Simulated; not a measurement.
Program: an electronic-structure code. Geometries: PBE0-D4/def2-TZVP. ΔE: electronic, gas phase. CCSD(T)/CBS adds triple-zeta CCSD(T) − MP2 to the extrapolated MP2 energy (def2 sets, frozen cores). This one scheme is used for every species. DFT in def2-TZVPP. One conformer a species, not always the lowest.

Consider the cleavage of the Si–Si bond: `N[SiH](N)[SiH3]` + `C=CCN` → `C=CCN[SiH3]` + `N[SiH2]N`.

```csv
level,ΔE (kcal/mol)
PBE0-D4,-11.0
r2SCAN0-D4,-13.6
r2SCAN,-12.8
CCSD(T)/def2-SVP,-14.3
```

What does CCSD(T)/CBS give? (Best estimate.)

Computed: -14.2 kcal/mol. The listed levels differ from it by 3.2, 0.6, 1.4, -0.1 kcal/mol.

Largest T1 diagnostic among the species: 0.011.

Leaving LDA and LC-ωPBE aside and taking each functional with its dispersion term where it has one, the values, not all of them listed here, spread over 6.1 kcal/mol, from BHLYP-D4 to PBE-D4. LDA lies −1.6 kcal/mol from PBE without D4. In def2-TZVPP, CCSD(T) changes the Hartree–Fock value by +3.8 kcal/mol (the triples alone add +0.5 kcal/mol) and MP2 changes it by +1.6 kcal/mol. From r2SCAN to r2SCAN0 (25 % exact exchange), in def2-TZVPP and without D4, ΔE moves by −0.7 kcal/mol.

CCSD(T)/CBS has its own doubt, a few kJ/mol and more with outer-core shells, so smaller differences from it don't rank the levels.

Wall times of runs on species here (9 to 14 atoms): PBE-D4/def2-TZVPP single point (4 runs), 2 to 3.7 s each; PBE0-D4/def2-TZVP vibrational analysis (4 runs), 53 s to 4.2 min each. They ran on 2 to 4 threads of AMD EPYC 7R13 (where recorded). Some hosts were shared with other jobs. The program was a development build.
